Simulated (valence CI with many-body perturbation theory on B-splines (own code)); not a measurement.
E1 line list for Rf⁹⁹⁺

Method: configuration interaction combined with many-body perturbation theory (CI+MBPT): three valence electrons over a frozen Dirac-Fock core [He], radial functions for each j: 11 s, 11 p, 9 d, 7 f, 5 g, 2 h, 1 i, with the one-electron correlation potential Σ1, the two-electron term Σ2, the three-electron term Σ3, Breit, model QED; selected CI, second order for the rest (own B-spline code, finite nucleus).

No measured spectrum was set against this ion. As an estimate, large intervals hold to a few tenths of a per cent, small ones and those within an open d or f shell to about a per cent.

Lines 201 to 249 of 249 in falling wavelength, among levels below 35046 eV, chosen from the strongest by gf and those to the six lowest levels. Wavelengths and rates use the calculated energies. Electric multipoles are in the length gauge, E1 and E2 with the static RPA response of the core. Weak lines are less certain than strong ones. Lines between different terms over intervals too small for the method are left out, as are lines whose strength nearly cancels. The highest levels of a list are the least certain.

Levels are named by their leading jj configuration (3d3/2^4 stands for four electrons in 3d with j = 3/2), which in mixed levels can hold well under half, so a name can repeat and another be missing. Letters in brackets count levels of one name in rising energy.

| λ vac (nm) | Upper | Lower | A (s⁻¹) | S (a.u.) with core polarisation | S without |
| --- | --- | --- | --- | --- | --- |
| 0.04806 | (2s 2p1/2 4s) J=1/2 [a] | (2s 2p1/2 2p3/2) J=3/2 [a] | 3.19e+14 | 3.49e-05 | 3.49e-05 |
| 0.04801 | (2s^2 4s) J=1/2 | (2s^2 2p3/2) J=3/2 | 3.53e+14 | 3.86e-05 | 3.85e-05 |
| 0.04799 | (2s 2p1/2 4s) J=3/2 | (2s 2p1/2 2p3/2) J=3/2 [a] | 2.76e+13 | 6.03e-06 | 6.02e-06 |
| 0.04654 | (2s 2p1/2 4d3/2) J=3/2 [a] | (2s 2p1/2 2p3/2) J=3/2 [b] | 1.11e+14 | 2.20e-05 | 2.21e-05 |
| 0.04647 | (2s 2p1/2 4d3/2) J=5/2 | (2s 2p1/2 2p3/2) J=3/2 [b] | 3.21e+13 | 9.55e-06 | 9.55e-06 |
| 0.04646 | (2s 2p1/2 4d3/2) J=3/2 [b] | (2s 2p1/2 2p3/2) J=3/2 [b] | 9.39e+13 | 1.86e-05 | 1.86e-05 |
| 0.04645 | (2s 2p1/2 4d3/2) J=1/2 | (2s 2p1/2 2p3/2) J=3/2 [b] | 9.42e+13 | 9.32e-06 | 9.33e-06 |
| 0.04624 | (2s 2p1/2 4d3/2) J=5/2 | (2s 2p1/2 2p3/2) J=5/2 | 2.77e+14 | 8.12e-05 | 8.13e-05 |
| 0.04624 | (2s 2p1/2 4d3/2) J=3/2 [a] | (2s 2p1/2 2p3/2) J=3/2 [a] | 2.05e+14 | 4.00e-05 | 4.00e-05 |
| 0.04623 | (2s 2p1/2 4d3/2) J=3/2 [b] | (2s 2p1/2 2p3/2) J=5/2 | 7.13e+13 | 1.39e-05 | 1.39e-05 |
| 0.04618 | (2s^2 4d3/2) J=3/2 | (2s^2 2p3/2) J=3/2 | 3.21e+14 | 6.24e-05 | 6.24e-05 |
| 0.04617 | (2s 2p1/2 4d3/2) J=5/2 | (2s 2p1/2 2p3/2) J=3/2 [a] | 1.63e+13 | 4.76e-06 | 4.77e-06 |
| 0.04616 | (2s 2p1/2 4d3/2) J=3/2 [b] | (2s 2p1/2 2p3/2) J=3/2 [a] | 9.14e+13 | 1.78e-05 | 1.78e-05 |
| 0.04616 | (2s 2p1/2 4d5/2) J=5/2 [a] | (2s 2p1/2 2p3/2) J=3/2 [b] | 3.97e+14 | 1.16e-04 | 1.16e-04 |
| 0.04616 | (2s 2p1/2 4d3/2) J=1/2 | (2s 2p1/2 2p3/2) J=3/2 [a] | 4.33e+13 | 4.20e-06 | 4.21e-06 |
| 0.04609 | (2s 2p1/2 4d5/2) J=3/2 | (2s 2p1/2 2p3/2) J=1/2 | 1.58e+15 | 3.05e-04 | 3.05e-04 |
| 0.04609 | (2s 2p1/2 4d5/2) J=5/2 [b] | (2s 2p1/2 2p3/2) J=3/2 [b] | 1.36e+15 | 3.94e-04 | 3.95e-04 |
| 0.04608 | (2s 2p1/2 4d5/2) J=3/2 | (2s 2p1/2 2p3/2) J=3/2 [b] | 3.81e+14 | 7.36e-05 | 7.37e-05 |
| 0.04607 | (2s^2 3p3/2) J=3/2 | (2s 2p1/2^2) J=1/2 | 2.30e+13 | 4.43e-06 | 4.43e-06 |
| 0.04587 | (2s 2p1/2 4d5/2) J=7/2 | (2s 2p1/2 2p3/2) J=5/2 | 1.91e+15 | 7.28e-04 | 7.29e-04 |
| 0.04587 | (2s 2p1/2 4d5/2) J=5/2 [a] | (2s 2p1/2 2p3/2) J=3/2 [a] | 1.63e+15 | 4.67e-04 | 4.67e-04 |
| 0.04586 | (2s 2p1/2 4d5/2) J=5/2 [b] | (2s 2p1/2 2p3/2) J=5/2 | 3.21e+14 | 9.18e-05 | 9.18e-05 |
| 0.04586 | (2s 2p1/2 4d5/2) J=3/2 | (2s 2p1/2 2p3/2) J=5/2 | 2.13e+13 | 4.05e-06 | 4.05e-06 |
| 0.04581 | (2s^2 4d5/2) J=5/2 | (2s^2 2p3/2) J=3/2 | 2.16e+15 | 6.14e-04 | 6.14e-04 |
| 0.04579 | (2s 2p1/2 4d5/2) J=5/2 [b] | (2s 2p1/2 2p3/2) J=3/2 [a] | 3.54e+14 | 1.01e-04 | 1.01e-04 |
| 0.04579 | (2s 2p1/2 4d5/2) J=3/2 | (2s 2p1/2 2p3/2) J=3/2 [a] | 1.24e+14 | 2.34e-05 | 2.34e-05 |
| 0.04541 | (2s 2p1/2 3d3/2) J=3/2 [a] | (2s 2p1/2^2) J=1/2 | 1.19e+15 | 2.19e-04 | 2.19e-04 |
| 0.04532 | (2s 2p1/2 3d3/2) J=3/2 [b] | (2s 2p1/2^2) J=1/2 | 8.11e+15 | 1.49e-03 | 1.49e-03 |
| 0.04531 | (2s 2p1/2 3d3/2) J=1/2 | (2s 2p1/2^2) J=1/2 | 8.98e+15 | 8.24e-04 | 8.25e-04 |
| 0.04510 | (2s^2 3d3/2) J=3/2 | (2s^2 2p1/2) J=1/2 | 7.08e+15 | 1.28e-03 | 1.28e-03 |
| 0.04471 | (2s 2p1/2 3p3/2) J=3/2 [a] | (2s^2 2p1/2) J=1/2 | 4.24e+14 | 7.48e-05 | 7.48e-05 |
| 0.04464 | (2s 2p1/2 3p3/2) J=3/2 [b] | (2s^2 2p1/2) J=1/2 | 1.01e+15 | 1.78e-04 | 1.78e-04 |
| 0.04463 | (2s 2p1/2 3p3/2) J=1/2 | (2s^2 2p1/2) J=1/2 | 1.76e+15 | 1.55e-04 | 1.54e-04 |
| 0.04462 | (2p1/2^2 3p3/2) J=3/2 | (2s 2p1/2^2) J=1/2 | 9.92e+14 | 1.74e-04 | 1.74e-04 |
| 0.04448 | (2s 2p1/2 3d5/2) J=3/2 | (2s 2p1/2^2) J=1/2 | 7.85e+13 | 1.36e-05 | 1.36e-05 |
| 0.04373 | (2p1/2^2 3d3/2) J=3/2 | (2s^2 2p1/2) J=1/2 | 8.79e+13 | 1.45e-05 | 1.45e-05 |
| 0.03723 | (2s 2p1/2 4s) J=3/2 | (2s 2p1/2^2) J=1/2 | 1.01e+14 | 1.03e-05 | 1.03e-05 |
| 0.03707 | (2s^2 4s) J=1/2 | (2s^2 2p1/2) J=1/2 | 1.34e+14 | 6.73e-06 | 6.71e-06 |
| 0.03667 | (2s 2p1/2 4p1/2) J=1/2 [a] | (2s^2 2p1/2) J=1/2 | 5.19e+14 | 2.53e-05 | 2.53e-05 |
| 0.03663 | (2s 2p1/2 4p1/2) J=3/2 | (2s^2 2p1/2) J=1/2 | 1.01e+15 | 9.79e-05 | 9.78e-05 |
| 0.03661 | (2p1/2^2 4p1/2) J=1/2 | (2s 2p1/2^2) J=1/2 | 1.58e+15 | 7.65e-05 | 7.65e-05 |
| 0.03660 | (2s 2p1/2 4p1/2) J=1/2 [b] | (2s^2 2p1/2) J=1/2 | 4.74e+14 | 2.29e-05 | 2.29e-05 |
| 0.03616 | (2s 2p1/2 4d3/2) J=3/2 [a] | (2s 2p1/2^2) J=1/2 | 8.60e+14 | 8.03e-05 | 8.04e-05 |
| 0.03612 | (2s 2p1/2 4d3/2) J=3/2 [b] | (2s 2p1/2^2) J=1/2 | 2.62e+15 | 2.44e-04 | 2.44e-04 |
| 0.03611 | (2s 2p1/2 4d3/2) J=1/2 | (2s 2p1/2^2) J=1/2 | 3.37e+15 | 1.57e-04 | 1.57e-04 |
| 0.03597 | (2s^2 4d3/2) J=3/2 | (2s^2 2p1/2) J=1/2 | 2.59e+15 | 2.38e-04 | 2.38e-04 |
| 0.03567 | (2s 2p1/2 4p3/2) J=3/2 [a] | (2s^2 2p1/2) J=1/2 | 2.92e+14 | 2.61e-05 | 2.61e-05 |
| 0.03563 | (2s 2p1/2 4p3/2) J=3/2 [b] | (2s^2 2p1/2) J=1/2 | 6.26e+14 | 5.59e-05 | 5.59e-05 |
| 0.03563 | (2s 2p1/2 4p3/2) J=1/2 | (2s^2 2p1/2) J=1/2 | 9.40e+14 | 4.20e-05 | 4.20e-05 |

The calculation behind this took 94 s on one thread of Intel Xeon Platinum 8488C (Sapphire Rapids). The host was shared with other jobs.
